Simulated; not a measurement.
All-electron atom: Cf XIX in [Hg] (the NIST ground configuration). Calculated with a radial shooting solver on a logarithmic mesh with Libxc functionals: Dirac Kohn-Sham, exchange-only PBE, spin-unpolarised, spherical densities, finite nucleus; Fermi nuclear charge, rms radius 5.84 fm (estimated from 0.836 A^(1/3) + 0.57 fm).

Unscreened Slater integrals over Kohn-Sham orbitals (eV). Large and small components are both included. Empty in this configuration: 6p1/2.

integral,value
"F0(6s1/2,6s1/2)",22.549
"F0(6s1/2,5d5/2)",25.808
"G2(6s1/2,5d5/2)",4.6839
"F0(6s1/2,5d3/2)",25.984
"G2(6s1/2,5d3/2)",4.2547
"F0(6s1/2,5p3/2)",26.371
"G1(6s1/2,5p3/2)",3.0670
"F0(6s1/2,6p1/2)",22.040
"G1(6s1/2,6p1/2)",15.307
"F0(5d5/2,5d5/2)",33.303
"F2(5d5/2,5d5/2)",17.723
"F4(5d5/2,5d5/2)",12.205
"F0(5d5/2,5d3/2)",33.766
"F2(5d5/2,5d3/2)",17.935
"G2(5d5/2,5d3/2)",17.862
"G4(5d5/2,5d3/2)",12.304
"F0(5d5/2,5p3/2)",34.788
"F2(5d5/2,5p3/2)",18.444
"G1(5d5/2,5p3/2)",23.301
"G3(5d5/2,5p3/2)",14.822
"F0(5d5/2,6p1/2)",24.971
"G3(5d5/2,6p1/2)",3.6518
"F0(5d3/2,5d3/2)",34.259
"F2(5d3/2,5d3/2)",18.203
"F0(5d3/2,5p3/2)",35.341
"F2(5d3/2,5p3/2)",18.819
"G1(5d3/2,5p3/2)",23.901
"G3(5d3/2,5p3/2)",15.226
"F0(5d3/2,6p1/2)",25.133
"G1(5d3/2,6p1/2)",3.5351
"F0(5p3/2,5p3/2)",36.567
"F2(5p3/2,5p3/2)",19.712
"F0(5p3/2,6p1/2)",25.486
"G2(5p3/2,6p1/2)",2.6498
"F0(6p1/2,6p1/2)",21.579

Run time: the calculation behind this took 0.18 s of wall time on one thread (processor not recorded).
